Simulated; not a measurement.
Reactions of C3H6FIn (`[CH3][InH][CH]=CF`).

Program: an electronic-structure code. Geometries: PBE0-D4/def2-TZVP. ΔE: electronic, gas phase. CCSD(T)/CBS adds triple-zeta CCSD(T) − MP2 to the extrapolated MP2 energy (def2 sets, frozen cores). This one scheme is used for every species. Double bonds are as drawn, so ΔE can hold a change between cis and trans. def2 core potentials past Kr. For In, Sn outer-core shells are correlated without core-valence functions, which leaves a few kJ/mol of doubt a bond. Each species was taken in one conformer, which may not be the lowest.

(1) Order these by ΔE at CCSD(T)/CBS, lowest first. (Best estimate.)
A. `[CH3][InH]/[CH]=C\F` + `PS` → `[CH3][InH][PH2]` + `F/C=C\S`
B. `[CH3][InH]/[CH]=C\F` + `[CH3][SnH3]` → `[CH3][SnH2]/[CH]=C\F` + `[CH3][InH2]`
C. `[CH3][InH]/[CH]=C\F` + H₂O → `O/C=C\F` + `[CH3][InH2]`
D. `[CH3][InH]/[CH]=C\F` + PH₃ → `[CH3][InH][PH2]` + `C=CF`
E. `[CH3][InH]/[CH]=C\F` + CH₃NH₂ → `C[NH][InH][CH3]` + `C=CF`

Largest T1 diagnostic: 0.015, for `C[NH][InH][CH3]`.

Results:

(1) D (-13.1 kcal/mol), E (-5.3 kcal/mol), A (-1.8 kcal/mol), B (+2.3 kcal/mol), C (+20.1 kcal/mol).

Wall-clock times of runs on species here (3 to 12 atoms): PBE0-D4/def2-TZVP relaxation (13 runs), 0.8 s to 2.5 min each; PBE0-D4/def2-TZVP vibrational analysis (12 runs), 0.8 s to 3.4 min each. They ran on 2 to 4 threads of various AMD EPYC, Arm Neoverse and Intel Xeon processors (where recorded). Some hosts were shared with other jobs. The program was a development build.
